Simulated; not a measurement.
The numbers below are computed, except where a source is named.
Problem. All-electron atom: Bk30+ in [Kr] 4d10 4f14 5s2 5p5. Level of theory: Dirac Kohn-Sham, PBE, spin-unpolarised, spherical densities, point nucleus; open shells are shared between the two j in proportion to 2j + 1 (a radial shooting solver on a logarithmic mesh with Libxc functionals). Some entries of the table are withheld. Estimate them.

orbital,occ.,eigenvalue (eV),r(max) (bohr)
1s1/2,2,-132883.7,0.007332
2s1/2,2,-26029.88,0.04462
2p1/2,2,-25160.85,0.03137
2p3/2,4,-20156.66,0.04098
3s1/2,2,-7309.258,0.1263
3p1/2,2,(1),0.1166
3p3/2,4,(2),0.1355
3d3/2,4,-5143.935,0.1037
3d5/2,6,-4913.517,0.1086
4s1/2,2,-2520.985,(3)
4p1/2,2,-2341.809,0.2751
4p3/2,4,-2022.834,0.3106
4d3/2,4,-1743.542,0.2970
4d5/2,6,-1685.364,0.3069
4f5/2,6,-1318.576,0.2563
4f7/2,8,-1302.361,0.2604
5s1/2,2,-1148.695,0.5568
5p1/2,1.66667,-1071.815,0.5659
5p3/2,3.33333,-973.3193,0.6256

Solution. 
(1) 3p1/2 eigenvalue (eV): -6917.355
(2) 3p3/2 eigenvalue (eV): -5744.962
(3) 4s1/2 r(max) (bohr): 0.2796

The run behind this took 0.13 s of wall time on one thread (processor not recorded).
